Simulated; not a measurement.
H5B3N3, charge -1, singlet, geometry from GFN2-xTB (a state made from the parent by changing its charge) (a gas-phase anion, which may not be bound at this level), with bond 10-5 at 2.4 times its length; SC-NEVPT2/STO-3G, CASSCF(4,4).

The program was given this input:
Input:
```yaml
crystal:
  periodic: [false, false, false]
  atoms:
    - {symbol: B, position_ang: [-0.89986202, 1.08297909, 0.28932179]}
    - {symbol: N, position_ang: [-1.49463335, -0.13972766, 0.04345379]}
    - {symbol: B, position_ang: [-0.69887398, -1.23243892, -0.24284141]}
    - {symbol: N, position_ang: [0.76444367, -1.10921642, -0.28844623]}
    - {symbol: B, position_ang: [1.38658950, 0.12962705, -0.04031261]}
    - {symbol: N, position_ang: [0.56111742, 1.23313815, 0.24990792]}
    - {symbol: H, position_ang: [-1.51728369, 2.09249844, 0.54791468]}
    - {symbol: H, position_ang: [-1.13250527, -2.34021726, -0.47087681]}
    - {symbol: H, position_ang: [1.32975269, -1.92277616, -0.50024034]}
    - {symbol: H, position_ang: [4.26770226, 0.39897147, -0.12407580]}
    - {symbol: H, position_ang: [0.97722143, 2.13844652, 0.43316920]}
basis:
  gaussian:
    orbitals: STO-3G
total_charge: -1
magnetization: {spin_polarized: false}
correlation: {method: sc_nevpt2, electrons: all, active_space: {window: {electrons: 4, orbitals: 4}}}
```

Output, abridged:

```
Functional definition: HF
487 factors; integrals over basis functions are off by at most 1.1e-4 eV
mean field evaluation 1: about -6443.8631 eV, gradient 3.3e1 eV
mean field evaluation 2: about -6444.0425 eV, gradient 3.3e1 eV
mean field evaluation 4: about -6449.9959 eV, gradient 7.7e0 eV
mean field evaluation 8: about -6450.4293 eV, gradient 7.0e-2 eV
mean field -6450.42049637 eV, -237.0485809895 hartree, gradient 2.6e-6 eV, S^2 0.000000; 0 other end points of the search recorded, 0 dependent functions left out; unrestricted orbitals would lower it
reference -6450.42049637 eV, -237.0485809895 hartree; 21, 21 occupied and 14, 14 virtual orbitals, 487 factors
state -6454.55439938 eV, -237.2004991230 hartree
state -6454.55439938 eV, -237.2004991230 hartree; corrected -6461.45851399 eV, -237.4542206554 hartree
Total energy: -6461.45851399 eV, -237.4542206554 hartree
```
